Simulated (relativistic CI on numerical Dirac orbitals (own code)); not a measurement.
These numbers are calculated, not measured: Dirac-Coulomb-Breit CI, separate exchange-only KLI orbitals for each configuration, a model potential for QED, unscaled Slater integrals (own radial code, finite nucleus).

The strongest absorption lines from the ground level of an ion, among the configurations computed and to levels below about 40600 eV (vacuum wavelength in Å, gf): 0.3154 (0.2), 0.3802 (0.086), 0.3875 (0.74), 0.4186 (0.27), 0.4262 (0.42), 0.5607 (2.1), 0.5767 (0.18), 0.6892 (0.29).

Which ion is it?
A. Rg99+
B. Rg103+
C. Rg101+
D. Lr93+

C. Rg101+ has 10 electrons and the ground level 2s2.2p6 1S_0; the strongest line goes to 2s2.2p5.3d 1P°_1. The pattern of lines fixes the number of electrons, and along that sequence the line energies rise steadily with the charge (about as its square where n changes within one kind of shell, about linearly where n is kept but much faster in heavy ions where fine structure, which grows about as Z⁴, sets the gap, and irregularly where shells cross), which fixes Z. Configurations outside the model, such as inner-shell arrays, can give stronger lines. At this charge energies of transitions that change n are usually good to better than 1 %, and those within a shell (Δn = 0) to a few per cent.

LS names give the leading component of a level, which can be under half, so a name can repeat, a term be missing and a line seem to break the LS rules.

The run behind this took 1.1 s on one thread (processor not recorded).
